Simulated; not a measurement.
The numbers below are computed, except where a source is named.
Sg, configuration [Rn] 5f14 6d3 7s2 7f1 (not the ground configuration).

Code: a radial shooting solver on a logarithmic mesh with Libxc functionals. Model: scalar-relativistic Kohn-Sham, PBE, spin-polarised, spherical densities, point nucleus; open shells are filled with parallel spins first (spin-orbit coupling, left out, can overturn this in heavy ions).

Energy parts (hartree):
total: -40534.0290
kinetic: 51909.2373
electron-nucleus: -106477.5239
Hartree: 14649.3108
exchange-correlation: -615.0532

Orbitals (lengths in bohr, moments of r in powers of bohr; <r^-3> diverges for s and p1/2; r(max) is where P^2 peaks):
orbital	occ.	eigenvalue (hartree)	<r^-3>	r(max)
1s up	1	-6120.332	-	0.006025
1s down	1	-6120.332	-	0.006025
2s up	1	-1213.446	-	0.03796
2s down	1	-1213.443	-	0.03796
2p up	3	-940.9927	89420	0.03433
2p down	3	-940.9905	89420	0.03433
3s up	1	-319.9662	-	0.1090
3s down	1	-319.9656	-	0.1090
3p up	3	-246.7485	22980	0.1161
3p down	3	-246.7478	22980	0.1161
3d up	5	-197.9476	2178	0.09578
3d down	5	-197.9462	2178	0.09578
4s up	1	-88.48108	-	0.2417
4s down	1	-88.47930	-	0.2417
4p up	3	-64.78113	6500	0.2667
4p down	3	-64.77953	6500	0.2667
4d up	5	-46.18290	576.0	0.2692
4d down	5	-46.18096	576.0	0.2692
4f up	7	-28.12508	134.5	0.2283
4f down	7	-28.12328	134.5	0.2283
5s up	1	-21.67967	-	0.4863
5s down	1	-21.67522	-	0.4863
5p up	3	-13.95468	1766	0.5517
5p down	3	-13.95100	1765	0.5517
5d up	5	-7.38694	134.4	0.6104
5d down	5	-7.38343	134.4	0.6105
5f up	7	-1.38187	19.67	0.7035
5f down	7	-1.36999	19.83	0.7031
6s up	1	-3.65087	-	0.9957
6s down	1	-3.62744	-	0.9939
6p up	3	-1.78477	292.0	1.220
6p down	3	-1.73677	299.2	1.213
6d up	3	-0.41387	10.27	1.708
7s up	1	-0.50001	-	2.422
7s down	1	-0.44352	-	2.455
7f up	1	-0.01490	0.001267	31.11

The highest occupied level is 7f up at -0.405 eV. The density falls to 0.001 e/bohr^3 at r = 4.44 bohr.

Empty levels of this run are not shown, since the potential may be unsettled where no density lies.

The calculation behind this took 1.6 s of wall time on one thread (processor not recorded).
